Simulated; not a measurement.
Stretching the Ga1–H2 bond in GaH3O (SMILES [OH][GaH2]) (multiplicity 1 held, fragments rigid). Energies count from the point at 1.556 Å.
Geometry at that point (charge 0, multiplicity 1):
| atom | x (Å) | y (Å) | z (Å) |
|---|---|---|---|
| Ga | -0.2252 | -0.2844 | 0.0258 |
| H | 0.0603 | -1.2972 | 1.1723 |
| H | -1.3595 | -0.3087 | -1.0529 |
| O | 0.9382 | 1.0873 | -0.0240 |
| H | 0.7756 | 1.7230 | -0.7275 |

R- and RO- levels are restricted; in cc, def2 and unpolarised 6-31G sets they are followed outwards from rest. U- levels take the lowest unrestricted solution at each point, which mixes spins at long bonds. Active spaces are followed from a long bond inwards. Levels need not reach the same state.

Correlated levels freeze the cores. Filled d and f shells under p-block atoms count as core.

Programs: an electronic-structure code with Gaussian orbitals. Each number belongs to the level named beside it.

```
level                                energy at R = 4.980 Å (eV)
-----------------------------------  --------------------------
U-PBE/cc-pVTZ                                             3.515
U-r2SCAN/cc-pVTZ                                          3.571
R-B3LYP/cc-pVTZ                                               …
U-MP2/cc-pVTZ                                             3.505
R-CCSD/cc-pVTZ                                            3.965
R-CCSD(T)/cc-pVTZ                                         3.313
U-CCSD(T)/cc-pVTZ                                         3.640
FIC-MRCISD on CASSCF(2,2)/cc-pVTZ                         3.610
FIC-MRCISD+Q on CASSCF(2,2)/cc-pVTZ                       3.663
```

At this distance restricted coupled cluster has broken down: R-CCSD ends too high and R-CCSD(T) falls below the multireference values, which is a failure of the method on a closed-shell reference and not the bond's true energy.

Task: Fill in the missing entries.

Result: 
- R-B3LYP/cc-pVTZ, energy at R = 4.980 Å (eV): 5.108

Doubts at one or more of the structures used: a spin-contaminated determinant (U-PBE/cc-pVTZ, U-r2SCAN/cc-pVTZ, U-MP2/cc-pVTZ, U-CCSD(T)/cc-pVTZ); a restricted determinant that unrestricted orbitals would lower (R-B3LYP/cc-pVTZ, R-CCSD/cc-pVTZ, R-CCSD(T)/cc-pVTZ); other coupled-cluster roots lie near (R-CCSD/cc-pVTZ, R-CCSD(T)/cc-pVTZ); T1 above 0.05 (R-CCSD/cc-pVTZ, R-CCSD(T)/cc-pVTZ).
